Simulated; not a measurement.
Species: Cf II. Configuration: [Rn] 5f9.5 6d0.5 7s1 (fractional occupations, a model configuration).

All-electron calculation, Dirac Kohn-Sham, PBE, spin-unpolarised, spherical densities, point nucleus; open shells fill j = l - 1/2 first. Program: a radial shooting solver on a logarithmic mesh with Libxc functionals.

Energy parts (eV):
part                       energy
total                  -900940.85
kinetic                1150941.00
electron-nucleus      -2369224.09
Hartree                 332024.70
exchange-correlation    -14682.46

Orbitals (lengths in bohr, moments of r in powers of bohr):
orbital	occ.	eigenvalue (eV)	<r^2>	small-component weight
1s1/2	2	-135462.1	0.0002170	1.49e-01
2s1/2	2	-25929.62	0.003165	3.55e-02
2p1/2	2	-25039.19	0.002151	3.56e-02
2p3/2	4	-19765.85	0.003310	2.92e-02
3s1/2	2	-6680.167	0.02055	1.23e-02
3p1/2	2	-6278.012	0.01835	1.22e-02
3p3/2	4	-5042.640	0.02440	1.03e-02
3d3/2	4	-4427.470	0.01816	1.02e-02
3d5/2	6	-4186.901	0.01975	9.79e-03
4s1/2	2	-1768.753	0.09405	4.56e-03
4p1/2	2	-1584.727	0.09314	4.45e-03
4p3/2	4	-1252.479	0.1192	3.73e-03
4d3/2	4	-966.4618	0.1167	3.52e-03
4d5/2	6	-906.9402	0.1247	3.35e-03
4f5/2	6	-530.1581	0.1142	3.01e-03
4f7/2	8	-513.8469	0.1179	2.94e-03
5s1/2	2	-409.0458	0.3887	1.56e-03
5p1/2	2	-334.4227	0.4166	1.45e-03
5p3/2	4	-250.0336	0.5338	1.19e-03
5d3/2	4	-141.9774	0.6522	9.73e-04
5d5/2	6	-129.4482	0.7009	9.15e-04
6s1/2	2	-64.2210	1.889	3.77e-04
6p1/2	2	-42.2332	2.371	3.00e-04
6p3/2	4	-29.0433	3.341	2.11e-04
5f5/2	6	-13.1992	1.646	4.68e-04
5f7/2	3.5	-11.5428	1.785	4.43e-04
7s1/2	1	-9.7416	13.92	4.79e-05
6d3/2	0.5	-7.4377	9.369	7.48e-05
6d5/2	0	-6.7801	10.70	6.44e-05

The highest occupied level is 6d3/2 at -7.438 eV. Summed over all electrons, <r^2> = 71.26 bohr^2, which gives a Langevin (diamagnetic) susceptibility term of -56.4 x 10^-6 cm^3/mol. The density falls to 0.001 e/bohr^3 at r = 4.51 bohr.

The run behind this took 0.28 s (wall time) on one thread (processor not recorded).
